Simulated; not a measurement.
A set of 12 reactions (group exchange), with CCSD(T)/CBS values in kJ/mol:

```
                                                                                         reaction      ΔE
                  `[CH3][Ti]([CH3])([F])[F]` + `FCOC(F)F` → `[CH3][Ti]([F])([F])[F]` + `CCOC(F)F`  -229.1
                                              `CCC(=O)OC` + `F/C=C/F` → `C/C(F)=C\F` + `COC(C)=O`   -26.7
                                                        `CBC=O` + `F[SiH3]` → `O=CB[SiH2]F` + CH₄    17.7
                          `[BH2][AlH][SiH3]` + `N[CH2][ZnH]` → `N[CH2][Zn][SiH3]` + `[BH2][AlH2]`    -8.6
                                                    `[F][Ga]` + `BrC1CO1` → `[Ga][Br]` + `FC1CO1`   -24.3
`C#C[SiH2][AlH][SiH3]` + `[OH][GeH]([OH])[Cl]` → `[OH][Ge]([OH])([SiH3])[Cl]` + `C#C[SiH2][AlH2]`     3.2
                    `FCC([SiH3])Cl` + `C[O][Al]([F])[O]C` → `C[O][Al]([F])[O][SiH3]` + `CC(Cl)CF`  -203.1
                                  `CO[SiH](F)OC` + `[SiH3]C1CO1` → `CO[SiH](F)[SiH3]` + `COC1CO1`   157.0
                                   `BB1C=NC1` + `N[SiH2][SiH2]F` → `B[SiH](N)[SiH2]F` + `B1C=NC1`    10.4
                                            `CCCCC(O)CC` + `CCCCCCCC` → `CCCCCCCCCCC` + `CCC(C)O`    -0.7
                            `BO[SiH2][GeH3]` + `[SiH3][SiH3]` → `[SiH3][SiH2][SiH2][GeH3]` + `BO`    60.2
                                            `CC1(F)CO1` + `BBC[SiH3]` → `BB(C)C[SiH3]` + `FC1CO1`   -15.9
```

Calculated with an electronic-structure code (gas phase, PBE0-D4/def2-TZVP geometries, no zero-point term in ΔE). CCSD(T)/CBS adds triple-zeta CCSD(T) − MP2 to the extrapolated MP2 energy (def2 sets, frozen cores). This one scheme is used for every species. Double bonds are as drawn, so ΔE can hold a change between cis and trans. Functionals use def2-TZVPP. B3LYP here is the variant with VWN-RPA as its local correlation; programs differ in this. For Br, Ga, Ge, Ti outer-core shells are correlated without core-valence functions, which leaves a few kJ/mol of doubt a bond. Scalar relativity is left out up to krypton. One conformer a species, not always the lowest. Close contacts that the SMILES don't draw, and that count in the energies: B···O 1.95 Å in `O=CB[SiH2]F`; N···B 1.93 Å in `BB1C=NC1`; N···B 1.89 Å in `B1C=NC1`.

Give the mean, mean absolute and largest difference (level minus CCSD(T)/CBS, kJ/mol) for: PBE-D4, r2SCAN-D4, PBE0-D4, ωB97X-V, B2PLYP, r2SCAN, PBE0, B3LYP, SCS-MP2/def2-TZVPP, CCSD(T)/def2-TZVPP, HF/def2-QZVPP, MP2/def2-QZVPP, SCS-MP2/def2-QZVPP, CCSD/CBS(def2). (Estimate.)

The program gave:
```tsv
level	mean	mean absolute	largest
PBE-D4	-3.5	10.8	-29.9
r2SCAN-D4	-1.4	6.0	20.6
PBE0-D4	-2.5	8.2	-20.8
ωB97X-V	-0.4	3.3	-12.3
B2PLYP	-0.4	3.0	7.9
r2SCAN	-1.3	5.9	20.1
PBE0	-2.3	7.4	-21.9
B3LYP	-1.1	5.2	-11.0
SCS-MP2/def2-TZVPP	1.6	4.2	10.8
CCSD(T)/def2-TZVPP	0.2	1.5	4.6
HF/def2-QZVPP	1.0	14.5	-36.9
MP2/def2-QZVPP	1.0	3.9	10.6
SCS-MP2/def2-QZVPP	1.6	4.8	11.4
CCSD/CBS(def2)	0.2	2.8	-8.4
```

The largest T1 diagnostic in the set is 0.022, for `[CH3][Ti]([F])([F])[F]` (customary mark 0.02).

CCSD(T)/CBS is a level of theory with its own doubt, and the functionals carry their triple-zeta basis error, so these figures describe this set and don't rank the functionals.

Wall-clock times of runs on species here (2 to 35 atoms): PBE-D4/def2-TZVPP single point (47 runs), 0.3 to 25 s each on 2 to 11 threads, plus one NVIDIA H100 GPU for 5 of the runs; r2SCAN-D4/def2-TZVPP single point (47 runs), 0.6 to 20 s each on 2 to 11 threads, plus one NVIDIA H100 GPU for 5 of the runs; CCSD(T)/def2-QZVPP single point (7 runs), 4.8 s to 3.7 min each on 2 to 4 threads, plus one NVIDIA H100 GPU for one of the runs; MP2/def2-QZVPP single point (38 runs), 3.4 to 47 s each on 2 to 11 threads, plus one NVIDIA H100 GPU for 6 of the runs; PBE0-D4/def2-TZVP relaxation (47 runs), 0.85 s to 3.1 min each on 2 to 11 threads, plus one NVIDIA H100 GPU for 6 of the runs; PBE0-D4/def2-TZVP vibrational analysis (37 runs), 1.7 s to 5.1 min each on 2 to 8 threads, plus one NVIDIA H100 GPU for one of the runs. They ran on various AMD EPYC, Arm Neoverse and Intel Xeon processors (where recorded). Some hosts and some GPUs were shared, so the times are rough. The program was a development build.
